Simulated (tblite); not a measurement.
C4H6F4Si.
SMILES with atom numbers: `[CH3:1]/[CH:2]=[C:3](\[SiH2:4][F:5])[C:6]([F:7])([F:8])[F:9]` (hydrogens: H10, H11, H12 on C1; H13 on C2; H14, H15 on Si4)

Computed with GFN2-xTB (tblite), gas phase: L-BFGS steps from a force-field or distance-geometry start until the largest atomic force falls under 0.01 eV/Å.

At the end of the run (lengths in Å): Si4–F5 1.611, C6–F9 1.348, C3–Si4 1.891, C1–H12 1.089, C2=C3 1.331, C6–F7 1.341, C3–C6 1.490, C2–C3–Si4 128.2°, C3–C6–F7 115.0°, C3–C6–F8 111.6°, F7–C6–F8 105.9°, C1–C2–C3–Si4 0°, C2–C3–Si4–F5 -43°, C2–C3–C6–F7 -5°, H13–C2–C1–H10 -63°, H14–Si4–C3–C2 71°.

Task: These geometries were met on the way; a selection of coordinates is given. Order them by energy above the end point, lowest first.
A. Si4–F5 1.560, C6–F9 1.335, C3–Si4 1.894, C1–H12 1.074, C2=C3 1.304, C6–F7 1.341, C3–C6 1.464, C2–C3–Si4 124.4°, C3–C6–F7 113.5°, C3–C6–F8 111.3°, F7–C6–F8 105.9°, C1–C2–C3–Si4 -3°, C2–C3–Si4–F5 -89°, C2–C3–C6–F7 0°, H13–C2–C1–H10 -21°, H14–Si4–C3–C2 32°
B. Si4–F5 1.697, C6–F9 1.391, C3–Si4 1.860, C1–H12 1.119, C2=C3 1.317, C6–F7 1.369, C3–C6 1.503, C2–C3–Si4 120.8°, C3–C6–F7 108.1°, C3–C6–F8 105.3°, F7–C6–F8 112.0°, C1–C2–C3–Si4 1°, C2–C3–Si4–F5 -92°, C2–C3–C6–F7 1°, H13–C2–C1–H10 -15°, H14–Si4–C3–C2 30°
C. Si4–F5 1.647, C6–F9 1.372, C3–Si4 1.872, C1–H12 1.097, C2=C3 1.334, C6–F7 1.360, C3–C6 1.476, C2–C3–Si4 121.4°, C3–C6–F7 110.1°, C3–C6–F8 107.1°, F7–C6–F8 110.1°, C1–C2–C3–Si4 0°, C2–C3–Si4–F5 -91°, C2–C3–C6–F7 0°, H13–C2–C1–H10 -17°, H14–Si4–C3–C2 31°
D. Si4–F5 1.606, C6–F9 1.346, C3–Si4 1.895, C1–H12 1.089, C2=C3 1.333, C6–F7 1.341, C3–C6 1.488, C2–C3–Si4 124.4°, C3–C6–F7 114.6°, C3–C6–F8 111.1°, F7–C6–F8 106.1°, C1–C2–C3–Si4 1°, C2–C3–Si4–F5 -88°, C2–C3–C6–F7 1°, H13–C2–C1–H10 -21°, H14–Si4–C3–C2 24°
E. Si4–F5 1.618, C6–F9 1.346, C3–Si4 1.876, C1–H12 1.091, C2=C3 1.324, C6–F7 1.342, C3–C6 1.481, C2–C3–Si4 125.4°, C3–C6–F7 114.8°, C3–C6–F8 112.4°, F7–C6–F8 105.5°, C1–C2–C3–Si4 -1°, C2–C3–Si4–F5 -90°, C2–C3–C6–F7 1°, H13–C2–C1–H10 -22°, H14–Si4–C3–C2 28°

Result: D (0.104 eV), E (0.172 eV), A (0.280 eV), C (0.472 eV), B (0.770 eV).

```csv
step,E above end (eV),"rms distance from the end, all atoms (Å)",largest force (eV/Å),rms shift of all bonds from the end (Å)
11,0.104,0.582,0.209,0.003
5,0.172,0.597,0.370,0.007
2,0.280,0.599,2.005,0.019
1,0.472,0.607,1.463,0.016
0,0.770,0.611,2.094,0.031
```

Rows stand in the order of the answer.
